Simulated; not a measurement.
Consider the redistribution: `CC[O][SbH][CH3]` + `CB(N)F` → `[CH3][SbH][NH2]` + `CCOB(C)F`.

Program: an electronic-structure code. Geometries: PBE0-D4/def2-TZVP. ΔE: electronic, gas phase. CBS: MP2 limit from def2 TZ/QZ plus the TZ coupled-cluster correction, frozen cores. def2 core potentials past Kr. For Sb outer-core shells are correlated without core-valence functions, which leaves a few kJ/mol of doubt a bond. Each species was taken in one conformer, which may not be the lowest.

| species | CCSD(T)/CBS(def2) energy (Eh) |
| --- | --- |
| `CC[O][SbH][CH3]` | -434.76080 |
| `CB(N)F` | -220.47660 |
| `[CH3][SbH][NH2]` | -336.37630 |
| `CCOB(C)F` | -318.86073 |

Question: Work out ΔE.

Answer: ΔE = (-336.37630) + (-318.86073) − (-434.76080) − (-220.47660) = 0.00037 Eh = +0.01 eV.

Largest T1 diagnostic among the species: 0.013.

In def2-TZVPP, CCSD(T) changes the Hartree–Fock value by +0.06 eV (the triples alone add +0.01 eV) and MP2 changes it by +0.07 eV. The D4 term adds +0.05 eV with B3LYP and +0.03 eV with PBE0; it sums over pairs of atoms, weighted by their polarisabilities, and B3LYP, whose exchange is more repulsive, gets the larger term.

B3LYP here is the variant with VWN-RPA as its local correlation; programs differ in this.

Wall times of runs on species here (9 to 14 atoms): PBE0-D4/def2-TZVPP single point (4 runs), 2.1 to 3.2 s each on 2 threads, plus one NVIDIA H100 GPU for 2 of the runs; PBE0-D4/def2-TZVP vibrational analysis (2 runs), 92 s to 2.1 min each on 2 threads. They ran on AMD EPYC 7R13 or Arm Neoverse V1. The hosts and some GPUs were shared with other jobs. The program was a development build.
